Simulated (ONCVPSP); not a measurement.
**Cutoff test, Ce, ONCV**

Ce, optimised norm-conserving Vanderbilt (ONCV), made with ONCVPSP 4.0.1 (PBE, scalar-relativistic). Core [Kr] 4d10, reference 4f1 5s2 5p6 5d1 6s2. Waves: 5s+6s: rc 2.65 bohr, ncon 3, nbas 8, qcut 5.7 1/bohr, 2 projectors; 5p: rc 2.05 bohr, ncon 4, nbas 8, qcut 4.2 1/bohr, 2 projectors, debl 0.2 Ha; 5d: rc 3.25 bohr, ncon 3, nbas 6, qcut 4.6 1/bohr, 2 projectors, debl 2.3 Ha; 4f: rc 1.30 bohr, ncon 4, nbas 9, qcut 10.9 1/bohr, local. Local part: the f channel. Core correction: Teter function, fcfact 2.75, rcfact 1.45.

In the p channel the program set the typed energies aside and used -0.854, 0.250 Ha.

Task: For each optimised wave give the share of its norm inside rc, the residual kinetic energy above qcut (Ha) and the cutoffs (Ha) for errors of 10, 1, 0.1 and 0.01 mHa per electron.

Result:

```json
{"wave": "5s", "norm inside rc": "0.975", "residual KE": "1.7e-08", "10 mHa": "6.4", "1 mHa": "9.0", "0.1 mHa": "11.0", "0.01 mHa": "12.7"}
{"wave": "6s", "norm inside rc": "0.097", "residual KE": "1.0e-08", "10 mHa": "4.0", "1 mHa": "8.1", "0.1 mHa": "10.4", "0.01 mHa": "12.3"}
{"wave": "5p", "norm inside rc": "0.725", "residual KE": "1.4e-03", "10 mHa": "3.9", "1 mHa": "10.0", "0.1 mHa": "44.3", "0.01 mHa": "52.9"}
{"wave": "p projector 2", "norm inside rc": "0.116", "residual KE": "1.0e-03", "10 mHa": "3.7", "1 mHa": "8.8", "0.1 mHa": "19.4", "0.01 mHa": "44.6"}
{"wave": "5d", "norm inside rc": "0.668", "residual KE": "3.2e-08", "10 mHa": "4.4", "1 mHa": "6.0", "0.1 mHa": "7.3", "0.01 mHa": "8.4"}
{"wave": "d projector 2", "norm inside rc": "0.229", "residual KE": "4.8e-06", "10 mHa": "6.3", "1 mHa": "8.2", "0.1 mHa": "9.3", "0.01 mHa": "10.7"}
{"wave": "4f", "norm inside rc": "0.718", "residual KE": "9.6e-04", "10 mHa": "51.2", "1 mHa": "59.7", "0.1 mHa": "191.1", "0.01 mHa": "250.3"}
```

The occupied waves need 60 Ha and 191 Ha for 1 and 0.1 mHa. Note: ghosts flagged at negative energy: s at -319.4 eV, p at -68.9 eV; GHOST(+) flagged for d at 112.1 eV. A true bound ghost makes a file unfit for plane-wave use.

Cost: the ONCVPSP run behind this needed 6.2 s (wall time) on one thread (processor not recorded).
